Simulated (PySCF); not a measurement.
Job file and geometry (Å, from GFN2-xTB) of an NMR shielding run on SMILES [H]/N=C1\CCC=[C]1[GeH2][F], C₅H₈FGeN, GIAO PBE0/pcSseg-1 NMR shielding, non-relativistic, gas phase in PySCF; density fitting, a coarse starting grid and PySCF grid level 2 are the driver's defaults:

```
$ OMP_NUM_THREADS=1 python probes_run.py task.json out

{"job": {"kind": "nmr", "xc": "PBE0", "basis": "pcSseg-1"}, "charge": 0, "multiplicity": 1}
N      0.359830     1.889947     0.736061
C     -0.219436     0.851870     0.312231
C     -1.669767     0.558340     0.004036
C     -1.678334    -0.915685    -0.430206
C     -0.240211    -1.330400    -0.368752
C      0.560658    -0.346663     0.044464
Ge     2.486536    -0.180286     0.263829
F      3.059622     0.354849    -1.305494
H     -0.238137     2.697758     0.898073
H     -2.024027     1.219129    -0.789035
H     -2.288288     0.734594     0.885710
H     -2.282170    -1.538302     0.234624
H     -2.072382    -1.046496    -1.440547
H      0.067503    -2.328606    -0.635834
H      2.963318     0.888713     1.184063
H      3.207686    -1.499818     0.395364
```

Q: What does the program print?

A: 
```
coarse grid: 63512 points
cycle   1  E = -2425.8919571775  dE =  4.509e-01  |g| = 1.119e+00  |ddm| = 3.985e+00
cycle   2  E = -2425.6913614683  dE =  2.006e-01  |g| = 1.559e+00  |ddm| = 2.047e+00
cycle   3  E = -2426.0253457569  dE = -3.340e-01  |g| = 2.575e-01  |ddm| = 1.377e+00
cycle   4  E = -2426.0355905796  dE = -1.024e-02  |g| = 8.700e-02  |ddm| = 2.463e-01
cycle   5  E = -2426.0367056722  dE = -1.115e-03  |g| = 3.917e-02  |ddm| = 1.231e-01
cycle   6  E = -2426.0370227086  dE = -3.170e-04  |g| = 5.266e-03  |ddm| = 4.208e-02
cycle   7  E = -2426.0370278673  dE = -5.159e-06  |g| = 1.431e-03  |ddm| = 5.483e-03
final grid: 134656 points
cycle   8  E = -2426.0370528988  dE =  6.098e-07  |g| = 2.204e-03  |ddm| = 3.991e-03
cycle   9  E = -2426.0370507342  dE =  2.165e-06  |g| = 3.713e-03  |ddm| = 5.363e-03
cycle  10  E = -2426.0370540517  dE = -3.318e-06  |g| = 3.075e-04  |ddm| = 3.404e-03
cycle  11  E = -2426.0370540742  dE = -2.250e-08  |g| = 2.873e-05  |ddm| = 2.817e-04
cycle  12  E = -2426.0370540743  dE = -1.573e-10  |g| = 7.675e-06  |ddm| = 3.447e-05
converged SCF energy = -2426.0370540743

GIAO shielding tensors (ppm)
atom      isotropic    diamagn.    paramagn.     s11        s22        s33       span
  0 N      -60.745     320.743    -381.488   -359.560    -49.796    227.121    586.681
  1 C       -4.587     252.161    -256.748    -98.305     -2.346     86.890    185.196
  2 C      154.698     252.161     -97.463    137.569    151.547    174.977     37.408
  3 C      149.190     250.397    -101.207    130.247    149.005    168.318     38.071
  4 C       16.994     253.289    -236.296   -103.405     14.633    139.753    243.158
  5 C       32.386     264.072    -231.686    -60.415     26.811    130.761    191.176
  6 Ge    1348.455    2751.688   -1403.233   1240.656   1315.744   1488.964    248.308
  7 F      421.886     475.449     -53.563    390.055    401.242    474.363     84.308
  8 H       21.347      31.796     -10.449     14.313     23.760     25.969     11.655
  9 H       29.311      30.363      -1.052     25.073     28.142     34.719      9.646
 10 H       29.410      30.257      -0.846     25.067     28.340     34.824      9.758
 11 H       28.848      29.350      -0.501     24.514     27.142     34.888     10.374
 12 H       28.806      29.476      -0.670     24.507     27.086     34.826     10.319
 13 H       24.106      32.047      -7.942     21.522     23.178     27.617      6.094
 14 H       25.641      27.312      -1.671     19.356     21.016     36.552     17.195
 15 H       26.283      27.181      -0.898     20.213     21.584     37.052     16.839
```

Relativistic effects, spin–orbit coupling among them, are left out; they matter for Ge and for the light atoms bonded to it.

Size and cost of the density-fitted run: 200 basis functions, 67 s wall time on 1 thread of an Arm Neoverse N1, shared host; peak memory 1 GiB.
